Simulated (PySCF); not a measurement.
Run record: excited-state job, `F[CH2][Ge@H]([SiH3])[GeH3]`.

Computed with TDDFT wB97X-D/def2-SVPD, vertical, gas phase, core orbitals frozen in the response (PySCF 2.14.0, density-fitted response routines). Geometry: GFN2-xTB. A driver script takes a list of jobs; this job's settings line and coordinates (Å) are shown.

Command:
```bash
OMP_NUM_THREADS=1 python probes_run.py task.json out
```

Input:
```
{"job": {"kind": "uv", "xc": "wB97X-D", "basis": "def2-SVPD", "nstates": 8, "ntriplets": 3}, "charge": 0, "multiplicity": 1}
F     -0.744158     1.425322     1.747448
C     -0.094565     1.820755     0.587619
Ge     0.123701     0.172272    -0.530691
Si    -1.993787    -0.828088    -0.842391
Ge     1.948793    -1.045155     0.453479
H      0.846955     2.280761     0.896818
H     -0.724962     2.583144     0.124198
H      0.693874     0.756135    -1.827317
H     -2.530932    -1.263978     0.444698
H     -1.874436    -1.984873    -1.732021
H     -2.902124     0.145590    -1.450859
H      3.205865    -0.232723     0.602978
H      2.370544    -2.257720    -0.327576
H      1.674553    -1.571913     1.831450
```

Problem. What does the run print?

Solution. 
```
coarse grid: 53976 points
cycle   1  E = -4586.1578631519  dE = -1.161e+00  |g| = 6.330e-01  |ddm| = 4.117e+00
cycle   2  E = -4586.1596912531  dE = -1.828e-03  |g| = 6.853e-01  |ddm| = 1.062e+00
cycle   3  E = -4586.2210869016  dE = -6.140e-02  |g| = 5.792e-02  |ddm| = 5.079e-01
cycle   4  E = -4586.2216730227  dE = -5.861e-04  |g| = 3.030e-02  |ddm| = 1.115e-01
cycle   5  E = -4586.2218177819  dE = -1.448e-04  |g| = 5.137e-03  |ddm| = 4.790e-02
cycle   6  E = -4586.2218255191  dE = -7.737e-06  |g| = 8.728e-04  |ddm| = 1.709e-02
final grid: 109168 points
cycle   7  E = -4586.2213768473  dE = -1.907e-06  |g| = 8.388e-04  |ddm| = 1.224e-02
cycle   8  E = -4586.2213769538  dE = -1.065e-07  |g| = 7.495e-04  |ddm| = 2.321e-03
cycle   9  E = -4586.2213770323  dE = -7.851e-08  |g| = 1.119e-04  |ddm| = 5.399e-04
cycle  10  E = -4586.2213770376  dE = -5.351e-09  |g| = 6.018e-05  |ddm| = 3.179e-04
cycle  11  E = -4586.2213770388  dE = -1.149e-09  |g| = 1.402e-05  |ddm| = 1.301e-04
cycle  12  E = -4586.2213770389  dE = -7.549e-11  |g| = 4.155e-06  |ddm| = 3.158e-05
converged SCF energy = -4586.2213770389

Static polarisability (au): isotropic 109.405, principal 92.640 105.642 129.932

Singlet excitations
state   eV       nm        f      main configurations
  1   6.9106    179.4   0.16488   H->L 0.45, H->L+1 0.36
  2   7.1130    174.3   0.11631   H-1->L 0.41, H->L 0.30, H->L+1 0.17
  3   7.1492    173.4   0.19176   H-1->L 0.44, H->L+1 0.30, H->L 0.09
  4   7.3066    169.7   0.10676   H-1->L+1 0.81
  5   7.5227    164.8   0.08143   H-2->L 0.46, H->L+2 0.36
  6   7.5367    164.5   0.15846   H->L+2 0.47, H-2->L 0.27
  7   7.7691    159.6   0.08882   H->L+3 0.34, H-1->L+2 0.26
  8   7.8620    157.7   0.11932   H->L+3 0.30, H-1->L+3 0.22, H-1->L+2 0.13

Triplet excitations (Tamm-Dancoff, eV): 6.0261 6.4657 6.5415
```

The SCF starts on a coarse grid where the log names one; the energy can jump when the final grid takes over, and dE then counts from the start density on the new grid. H and L stand for HOMO and LUMO; the number after each pair is its weight.

Problem. Give S1 in cm⁻¹ and kJ/mol.

Solution. 6.9106 eV × 8065.54 = 55738 cm⁻¹; × 96.485 = 666.8 kJ/mol.

Main results: HOMO -9.83 eV, LUMO 1.15 eV; lowest singlet 6.91 eV; lowest triplet 6.03 eV (Tamm–Dancoff); mean polarisability 109.4 au.

 The wB97X-D/def2-SVPD calculation is non-relativistic and has no spin–orbit coupling, an omission that weighs most on germanium.

Problem. How long does this job take on Arm Neoverse N1, one thread, shared host with 64 logical CPUs at a one-minute load of 60? And the peak memory of the process?

Solution. About 1.9 min (density and orbital grids were written too), with 0.94 GiB resident at the peak, the Python interpreter and its libraries included.

One conformer stands for the species.
Labels such as C1 count atoms from 1, the log's own numbers from 0.

Note: wB97X-D ran without an empirical dispersion term, which enters the total energy and its gradient alone.
